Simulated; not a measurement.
# Four-centre ligand exchange

Start structure (Si5H14O, closed shell), relaxed at PBE0-D4/def2-TZVP:

| atom | x (Å) | y (Å) | z (Å) |
| --- | --- | --- | --- |
| Si1 | -3.1620 | -1.2411 | -0.0594 |
| H2 | -3.2217 | -1.4577 | -1.5261 |
| H3 | -0.3285 | -0.5624 | -2.1455 |
| O4 | -0.2970 | -0.7902 | -1.2144 |
| Si5 | 0.7197 | 0.1172 | -0.2492 |
| Si6 | 0.1681 | 2.3999 | -0.2844 |
| Si7 | 0.5348 | -0.6902 | 1.9396 |
| Si8 | 2.9596 | -0.0846 | -0.9276 |
| H9 | -2.7530 | 0.1550 | 0.2360 |
| H10 | -2.2188 | -2.1976 | 0.5695 |
| H11 | -4.5187 | -1.4642 | 0.5095 |
| H12 | 0.2122 | 2.9230 | -1.6796 |
| H13 | -1.1917 | 2.6480 | 0.2659 |
| H14 | 1.1631 | 3.1503 | 0.5302 |
| H15 | -0.7795 | -0.3606 | 2.5515 |
| H16 | 1.6071 | -0.0305 | 2.7358 |
| H17 | 0.7408 | -2.1625 | 1.9831 |
| H18 | 3.4546 | -1.4797 | -0.7741 |
| H19 | 3.1050 | 0.3076 | -2.3583 |
| H20 | 3.8058 | 0.8203 | -0.1025 |

The step: Si₄H₁₀O ([OH][Si]([SiH3])([SiH3])[SiH3]) + SiH₄ → Si₅H₁₂O ([SiH3][O][Si]([SiH3])([SiH3])[SiH3]) + H₂; bonds formed: Si1–O4, H2–H3; bonds broken: Si1–H2, H3–O4. Basis: def2-TZVPP and def2-QZVPP; cores frozen in the correlated methods. Extrapolation: Hartree–Fock as exp(−7.88 √X), correlation as X^−2.97. Energies below are by CCSD(T) at an estimated basis limit (MP2 extrapolated from triple and quadruple zeta, plus CCSD(T) − MP2 in triple zeta).

**Question.** What are the electronic barrier and the energy of the step, from the start structure to the end structure? (Judge from chemistry; the value comes from the calculation.)

**Answer.** Computed: Barrier 158.4 kJ/mol; step energy -77.5 kJ/mol (downhill); reverse barrier, their difference, 235.9 kJ/mol. Barrier and step energy count from the start structure, the reverse barrier from the end structure.

The saddle point: One imaginary mode of 1168i cm⁻¹.
```json
{"pair": "Si1–O4", "start (Å)": "3.12", "saddle (Å)": "1.84", "end (Å)": "1.64"}
{"pair": "H2–H3", "start (Å)": "3.09", "saddle (Å)": "1.19", "end (Å)": "0.75"}
{"pair": "Si1–H2", "start (Å)": "1.48", "saddle (Å)": "1.72", "end (Å)": "4.27"}
{"pair": "H3–O4", "start (Å)": "0.96", "saddle (Å)": "1.09", "end (Å)": "2.72"}
```

Zero-point energy (harmonic, PBE0-D4): ZPE is 319.6 kJ/mol at the start and 311.7 kJ/mol at the saddle, so the barrier goes from 158.4 to 150.5 kJ/mol.

The T1 diagnostic stays at or below 0.015.

Labels in which every atom is bracketed show which atoms are joined, not bond orders.

For scale, one of the runs: CCSD(T)/def2-TZVPP, 437 basis functions, launched by `dft run in.yaml --threads 4 --pin off --events-out ev --progress --plain --max-ram 63488MiB --backend cuda --devices 0, --max-vram 37GiB`. Time: 27 s of wall clock on 4 CPU threads of an AMD EPYC 7R13 and a share of one NVIDIA H100; the host was shared. Peak host memory: 1 GiB.
